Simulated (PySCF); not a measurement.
Cl₄Ga₂H₄N₂, neutral, multiplicity 1.

```xyz
12

Ga     0.0000     0.0000     1.4487
Ga     0.0000     0.0000    -1.4487
N     -1.3794     0.0000     0.0000
H     -1.9841    -0.8248     0.0000
H     -1.9841     0.8248     0.0000
Cl     0.0000     1.8908     2.5003
Cl     0.0000    -1.8908     2.5003
N      1.3794     0.0000     0.0000
H      1.9841    -0.8248     0.0000
H      1.9841     0.8248     0.0000
Cl     0.0000     1.8908    -2.5003
Cl     0.0000    -1.8908    -2.5003
```
Charge 0, spin multiplicity 1.

The structure is a stationary point at B3LYP-D3(BJ)/def2-SVP. The isomer is the one that the SMILES or the coordinates give; other isomers of the formula were not compared. The values are those of a single conformer.

These are PySCF with PBE0/pcSseg-1 values and carry that method's errors. Non-relativistic, no solvent.

Q: Give the absolute GIAO shielding of each atom: isotropic value and principal components (ppm). (Estimate from the structure and the level; the computed values follow.)

A: 
| atom | σ(iso) | σ11 | σ22 | σ33 | span |
|---|---|---|---|---|---|
| Ga1 | 1466.4 | 1300.0 | 1448.3 | 1650.8 | 350.8 |
| Ga2 | 1466.4 | 1300.0 | 1448.3 | 1650.8 | 350.8 |
| N3 | 205.5 | 180.6 | 213.5 | 222.5 | 41.9 |
| H4 | 29.4 | 23.3 | 25.5 | 39.4 | 16.1 |
| H5 | 29.4 | 23.3 | 25.5 | 39.4 | 16.1 |
| Cl6 | 952.1 | 894.6 | 908.3 | 1053.5 | 158.9 |
| Cl7 | 952.1 | 894.6 | 908.3 | 1053.5 | 158.9 |
| N8 | 205.5 | 180.6 | 213.5 | 222.5 | 41.9 |
| H9 | 29.4 | 23.3 | 25.5 | 39.4 | 16.1 |
| H10 | 29.4 | 23.3 | 25.5 | 39.4 | 16.1 |
| Cl11 | 952.1 | 894.6 | 908.3 | 1053.5 | 158.9 |
| Cl12 | 952.1 | 894.6 | 908.3 | 1053.5 | 158.9 |
